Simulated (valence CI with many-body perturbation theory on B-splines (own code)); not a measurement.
**Mc CXI: fill in the table**

Calculated by configuration interaction combined with many-body perturbation theory (CI+MBPT): three valence electrons over a frozen Dirac-Fock core [He], radial functions for each j: 11 s, 11 p, 10 d, 8 f, 5 g, 2 h, with the one-electron correlation potential Σ1 (screened to all orders), the two-electron term Σ2, the three-electron term Σ3, Breit, model QED; selected single and double excitations, second order for the rest, scaled by the run's own slope (own B-spline code, finite nucleus).

The last digits are not significant, and no measured levels were compared; by estimate large intervals hold to a few tenths of a per cent, small ones and those within an open d or f shell to about a per cent. The start configuration was taken from a lighter ion of the sequence.

| Level | E (Ry) |
| --- | --- |
| (2s^2 2p1/2) J=1/2 | 0.0 |
| (2s 2p1/2^2) J=1/2 | 34.6 |
| (2s^2 2p3/2) J=3/2 | 979.9 |
| (2s 2p1/2 2p3/2) J=3/2 [a] | 999.2 |
| (2s 2p1/2 2p3/2) J=5/2 | 1001.5 |
| (2s 2p1/2 2p3/2) J=3/2 [b] | ? |
| (2s 2p1/2 2p3/2) J=1/2 | 1014.0 |
| (2p1/2^2 2p3/2) J=3/2 | 1048.1 |
| (2s 2p3/2^2) J=5/2 | 1982.4 |
| (2s 2p3/2^2) J=1/2 | 1998.3 |
| (2s 2p3/2^2) J=3/2 | 1998.6 |
| (2p1/2 2p3/2^2) J=3/2 | ? |
| (2p1/2 2p3/2^2) J=5/2 | 2020.2 |
| (2p1/2 2p3/2^2) J=1/2 | ? |
| (2s^2 3s) J=1/2 | ? |
| (2s^2 3p1/2) J=1/2 | 2486.4 |
| (2s 2p1/2 3s) J=1/2 [a] | 2494.7 |
| (2s 2p1/2 3s) J=3/2 | ? |
| (2s 2p1/2 3p1/2) J=1/2 [a] | 2501.9 |
| (2s 2p1/2 3s) J=1/2 [b] | ? |

Levels are named by their leading jj configuration (3d3/2^4 stands for four electrons in 3d with j = 3/2), which in mixed levels can hold well under half, so a name can repeat and another be missing. Letters in brackets count levels of one name in rising energy.

**Question.** The levels stand in rising order. What does the calculation give for the missing energies?

**Answer.** (2s 2p1/2 2p3/2) J=3/2 [b] 1013.4; (2p1/2 2p3/2^2) J=3/2 2019.7; (2p1/2 2p3/2^2) J=1/2 2029.5; (2s^2 3s) J=1/2 2476.7; (2s 2p1/2 3s) J=3/2 2496.6; (2s 2p1/2 3s) J=1/2 [b] 2503.5.

Time and hardware: the calculation behind this took 1.8 min of wall time on one thread of AMD EPYC 7R43 (Zen 3). The host was shared with other jobs, which can slow a run.
